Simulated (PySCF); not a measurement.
I$_{3}$Sb, singlet, geometry from GFN2-xTB (all electrons, no relativity).

The PySCF input:
```python
from pyscf import gto, scf, dft

mol = gto.M(
    atom='''
Sb    0.012942    0.000905    1.012476
I    -1.868655   -1.503724   -0.299579
I    -0.373824    2.366280   -0.322147
I     2.230025   -0.863427   -0.352543
''',
    basis='sto-3g',
    charge=0,
    spin=0,
    verbose=4,
)

mf = dft.RKS(mol)
mf.xc = 'pbe'
mf.kernel()
```

Problem. What does this run give for the nuclear repulsion energy, HOMO-LUMO gap, dipole moment?

Solution. 
| Quantity | Result |
|---|---|
| nuclear repulsion energy | 2639.0763 Eh |
| HOMO-LUMO gap | 3.74 eV |
| dipole moment | 1.18 D |
